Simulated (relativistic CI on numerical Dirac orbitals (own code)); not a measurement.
# One change at a time: Rf XXVII

Base calculation: Dirac-Coulomb-Breit CI, separate exchange-only KLI orbitals for each configuration, model QED (radiative potential, 1s self-energy scaled to tabulated hydrogen-like ionisation energies), unscaled Slater integrals.

Configuration list (outside the closed core [Kr] 4d10 4f14): 5s2 5p6 5d10, 5s2 5p6 5d9 5f, 5s2 5p6 5d9 6s, 5s2 5p6 5d9 5g, 5s2 5p5 5d10 5f, 5s2 5p6 5d9 6p, 5s2 5p5 5d10 5g, 5s 5p6 5d10 5f, 5s2 5p6 5d9 6d, 5s2 5p5 5d10 6s, 5s2 5p6 5d9 7s, 5s2 5p6 5d9 6f, 5s 5p6 5d10 5g, 5s2 5p5 5d10 6p, 5s2 5p6 5d9 7p, 5s2 5p6 5d9 6g, 5s2 5p6 5d9 7d, 5p6 5d10 5f2, 5p6 5d9 5f3, 5p6 5d9 5f2 6s, 5p6 5d9 5f2 5g, 5p5 5d10 5f3, 5p6 5d9 5f2 6p, 5p5 5d10 5f2 5g. Double excitations out of closed p, d and f shells are left out; levels of such configurations are missing from the list, as are those of other unlisted configurations, and high levels can miss mixing partners. These lack a partner that the ground configuration has and come out too high: 5s2 5p6 5d9 6d, 5s2 5p5 5d10 6s, 5s2 5p6 5d9 7s, 5s2 5p6 5d9 6f, 5s2 5p5 5d10 6p.

The lowest level and the first level of each name with at least 55 % of one term (blank where a level has no safe partner in the second run):

```tsv
Level	Base (cm⁻¹)	Shift (cm⁻¹)
5s2 5p6 5d10 1S_0	0	0
5s2 5p6 5d9 5f 3P°_0	1290029	+1740
5s2 5p6 5d9 5f 3P°_1	1306528	+1741
5s2 5p6 5d9 5f 3H°_5	1330432	+1742
5s2 5p6 5d9 5f 3F°_3	1348793	+1744
5s2 5p6 5d9 5f 3H°_6	1358512	+1742
5s2 5p6 5d9 6s 3D_3	1371196	+9018
5s2 5p6 5d9 6s 1D_2	1381015	+9018
5s2 5p6 5d9 5f 3F°_4	1387075	+1741
5s2 5p6 5d9 5f 3G°_5	1397659	+1741
5s2 5p6 5d9 5f 3D°_1	1434988	+1745
5s2 5p6 5d9 5f 3H°_4	1504777	+1741
5s2 5p6 5d9 5f 3G°_3	1545622	+1742
5s2 5p6 5d9 6s 3D_1	1552007	+9018
5s2 5p6 5d9 6s 3D_2	1559071	+9017
5s2 5p6 5d9 5f 1P°_1	1770941	+2349
5s2 5p6 5d9 6p 3F°_2	1883707	+11766
5s2 5p6 5d9 6p 3F°_4	2111267	+11772
5s2 5p6 5d9 6p 1P°_1	2117628	+11759
5s2 5p6 5d9 6p 3D°_3	2130052	+11772
5s2 5p6 5d9 6p 3P°_0	2278333	+11770
5s2 5p6 5d9 6d 1P_1	2670284	+13930
```

At this charge energies of transitions that change n are usually good to better than 1 %, and those within a shell (Δn = 0) to a few per cent.

Task: One thing was changed in a second run, which moved the levels as shown. Which?
A. Breit term removed
B. QED terms removed
C. configuration mixing switched off
D. P86 correlation estimate

Result: D. P86 correlation estimate. A correlation estimate moves all levels of a configuration together before mixing; mixed levels move by a weighted share.

LS names give the leading component of a level, which can be under half, so a name can repeat, a term be missing and a line seem to break the LS rules.

Time and hardware: of two timed runs behind this, the shorter took 5.4 s of wall time and the longer 5.6 s, on one thread of Intel Xeon Platinum 8375C (Ice Lake). The hosts were shared, so the times are rough.
